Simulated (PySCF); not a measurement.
## Computed properties of Al(F)2(Cl)(NH3) (AlClF₂H₃N), SMILES N.[F][Al]([F])[Cl] (of its parts, which are bonded in the computed structure), neutral, multiplicity 1

Al(F)2(Cl)(NH3) (AlClF2H3N), SMILES N.[F][Al]([F])[Cl] (of its parts, which are bonded in the computed structure), neutral, multiplicity 1. Coordinates come from a B3LYP-D3(BJ)/def2-SVP optimisation. Other conformers were not sampled. All values are computed for the isolated molecule unless a solvent is named; none is compared with measurement here.

**Structure.** The optimised structure has Cs symmetry. All 18 harmonic modes at B3LYP-D3(BJ)/def2-SVP (PySCF) are real, so it is a minimum.

**Vibrations.** The strongest infrared lines (harmonic, unscaled, degenerate partners summed) lie at 1220 cm⁻¹ (227 km/mol, H 82 %, N 18 %), 806 cm⁻¹ (188 km/mol, F 49 %, Al 42 %), 922 cm⁻¹ (145 km/mol, Al 52 %, F 45 %). The softest mode is at 120 cm⁻¹ and the zero-point energy is 28.7 kcal/mol.

**Electronic structure.** B3LYP/def2-TZVP (PySCF) places the frontier levels at -8.53 and -0.90 eV, a gap of 7.63 eV, and gives a dipole moment of 6.29 D and a mean polarisability of 41.3 bohr³. PBE/def2-TZVP (PySCF) at the same geometry gives -7.36 and -1.36 eV, so its gap is 1.63 eV narrower. An orbital gap is neither the optical nor the fundamental gap.

**Excitations.** TDDFT-PBE0/def2-SVPD (PySCF) has S1 at 7.10 eV (175 nm, f = 0.022, weak); the most intense of the 10 singlets computed lies at 8.40 eV (f = 0.10). T1 (TDA) is at 7.00 eV. TDDFT-PBE/def2-SVPD (PySCF) puts S1 at 5.93 eV. No vertical singlet excitation falls in the visible range (under 3.1 eV).

**NMR.** GIAO shifts at KT2/pcSseg-1 (PySCF) (non-relativistic, atoms alike by connectivity averaged): ¹H at 2.3 ppm against TMS; ¹⁹F at -209.3 ppm against CFCl3. Without spin–orbit terms, shifts of atoms bonded to Cl or Br come out too high.
